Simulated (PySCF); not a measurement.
PySCF input (CCSD(T)/cc-pVDZ):

```python
from pyscf import gto, scf, mp, cc as ccmod

mol = gto.M(
    atom='''
    Si   -0.39944634    0.20754497    0.70030370
    F    -1.58505953   -0.57367170   -0.17303181
    F    -0.41851597    1.63403646   -0.16193260
    Cl    1.38967225   -0.73228897   -0.39938659
    ''',
    basis='cc-pvdz',
    charge=-1,
    spin=0,
    verbose=4,
)

mf = scf.RHF(mol)
mf.conv_tol = 1e-10
mf.max_cycle = 100
mf.kernel()
mp2 = mp.MP2(mf, frozen=12).run()
cc = ccmod.CCSD(mf, frozen=12)
cc.max_cycle = 100
cc.kernel()
et = cc.ccsd_t()
print(f'E(CCSD(T)) = {cc.e_tot + et:.9f}')
```

Output:

```
PySCF version 2.14.0

[INPUT] verbose = 4
[INPUT] num. atoms = 4
[INPUT] num. electrons = 50
[INPUT] charge = -1
[INPUT] spin (= nelec alpha-beta = 2S) = 0
[INPUT] symmetry False subgroup None
[INPUT] Mole.unit = angstrom
[INPUT] Symbol           X                Y                Z      unit          X                Y                Z       unit  Magmom
[INPUT]  1 Si    -0.399446340000   0.207544970000   0.700303700000 AA   -0.754844184060   0.392203151831   1.323382197020 Bohr   0.0
[INPUT]  2 F     -1.585059530000  -0.573671700000  -0.173031810000 AA   -2.995328402832  -1.084082398414  -0.326982731738 Bohr   0.0
[INPUT]  3 F     -0.418515970000   1.634036460000  -0.161932600000 AA   -0.790880562057   3.087881386954  -0.306008264639 Bohr   0.0
[INPUT]  4 Cl     1.389672250000  -0.732288970000  -0.399386590000 AA    2.626099955408  -1.383825597340  -0.754731272924 Bohr   0.0

nuclear repulsion = 206.105539667956
number of shells = 20
number of NR pGTOs = 134
number of NR cGTOs = 64
basis = cc-pvdz
ecp = {}

******** <class 'pyscf.scf.hf.RHF'> ********
method = RHF
initial guess = minao
damping factor = 0
level_shift factor = 0
DIIS = <class 'pyscf.scf.diis.CDIIS'>
diis_start_cycle = 1
diis_space = 8
diis_damp = 0
SCF conv_tol = 1e-10
SCF conv_tol_grad = None
SCF max_cycles = 100
direct_scf = True
direct_scf_tol = 1e-13
Set gradient conv threshold to 1e-05
Initial guess from minao.
init E= -947.248173183072
  HOMO = -0.240215825365018  LUMO = 0.08302201264733  gap/eV = 8.79575
cycle= 1 E= -947.40749407607  delta_E= -0.159  |g|= 0.689  |ddm|=  1.7
  HOMO = -0.133199736480565  LUMO = 0.323166499605027  gap/eV = 12.41836
cycle= 2 E= -947.474224196287  delta_E= -0.0667  |g|= 0.427  |ddm|= 0.735
  HOMO = -0.131477009307355  LUMO = 0.333941833265171  gap/eV = 12.66469
cycle= 3 E= -947.503630198261  delta_E= -0.0294  |g|= 0.035  |ddm|= 0.237
  HOMO = -0.131089022626719  LUMO = 0.33690910851959  gap/eV = 12.73488
cycle= 4 E= -947.504451041587  delta_E= -0.000821  |g|= 0.0132  |ddm|= 0.0797
  HOMO = -0.131173764937768  LUMO = 0.33703667162717  gap/eV = 12.74065
cycle= 5 E= -947.504577786603  delta_E= -0.000127  |g|= 0.00361  |ddm|= 0.0341
  HOMO = -0.13087903162196  LUMO = 0.337136930538932  gap/eV = 12.73536
cycle= 6 E= -947.504590288673  delta_E= -1.25e-05  |g|= 0.000688  |ddm|= 0.0129
  HOMO = -0.130817437723749  LUMO = 0.337189213734471  gap/eV = 12.73511
cycle= 7 E= -947.504590668282  delta_E= -3.8e-07  |g|= 0.000141  |ddm|= 0.00193
  HOMO = -0.13079190273112  LUMO = 0.337204076858672  gap/eV = 12.73482
cycle= 8 E= -947.504590681416  delta_E= -1.31e-08  |g|= 3.74e-05  |ddm|= 0.00031
  HOMO = -0.130794116780979  LUMO = 0.337199170844745  gap/eV = 12.73475
cycle= 9 E= -947.504590682341  delta_E= -9.25e-10  |g|= 9.48e-06  |ddm|= 7.61e-05
  HOMO = -0.130792739466553  LUMO = 0.337199754419855  gap/eV = 12.73472
cycle= 10 E= -947.504590682413  delta_E= -7.19e-11  |g|= 3e-06  |ddm|= 2.46e-05
  HOMO = -0.130793029205127  LUMO = 0.337199555436255  gap/eV = 12.73473
Extra cycle  E= -947.504590682423  delta_E= -1e-11  |g|= 1.38e-06  |ddm|= 5.92e-06
converged SCF energy = -947.504590682423

******** <class 'pyscf.mp.mp2.RMP2'> ********
nocc = 13, nmo = 52
frozen orbitals 12
E(RMP2) = -948.099275951873  E_corr = -0.594685269450479
E(SCS-RMP2) = -948.078608972327  E_corr = -0.574018289903944
E_corr(same-spin) = -0.161081577042266
E_corr(oppo-spin) = -0.433603692408212

******** <class 'pyscf.cc.ccsd.CCSD'> ********
CC2 = 0
CCSD nocc = 13, nmo = 52
frozen orbitals 12
max_cycle = 100
direct = 0
conv_tol = 1e-07
conv_tol_normt = 1e-05
diis_space = 6
diis_start_cycle = 0
diis_start_energy_diff = 1e+09
Init t2, MP2 energy = -948.099275946948  E_corr(MP2) -0.594685264525023
Init E_corr(CCSD) = -0.594685264526068
cycle = 1  E_corr(CCSD) = -0.602241343260652  dE = -0.00755607873  norm(t1,t2) = 0.0638005
cycle = 2  E_corr(CCSD) = -0.614789671733896  dE = -0.0125483285  norm(t1,t2) = 0.020123
cycle = 3  E_corr(CCSD) = -0.615301730635603  dE = -0.000512058902  norm(t1,t2) = 0.0108848
cycle = 4  E_corr(CCSD) = -0.617315936133696  dE = -0.0020142055  norm(t1,t2) = 0.00402827
cycle = 5  E_corr(CCSD) = -0.617297697042009  dE = 1.82390917e-05  norm(t1,t2) = 0.000882811
cycle = 6  E_corr(CCSD) = -0.617218760806062  dE = 7.89362359e-05  norm(t1,t2) = 0.000364278
cycle = 7  E_corr(CCSD) = -0.617220236865415  dE = -1.47605935e-06  norm(t1,t2) = 9.92917e-05
cycle = 8  E_corr(CCSD) = -0.617224054691234  dE = -3.81782582e-06  norm(t1,t2) = 2.93477e-05
cycle = 9  E_corr(CCSD) = -0.617224527177409  dE = -4.72486175e-07  norm(t1,t2) = 1.13954e-05
cycle = 10  E_corr(CCSD) = -0.617224533218164  dE = -6.04075445e-09  norm(t1,t2) = 3.57465e-06
CCSD converged
E(CCSD) = -948.121815215641  E_corr = -0.6172245332181636
CCSD(T) correction = -0.0107028405721739
E(CCSD(T)) = -948.132518056
```
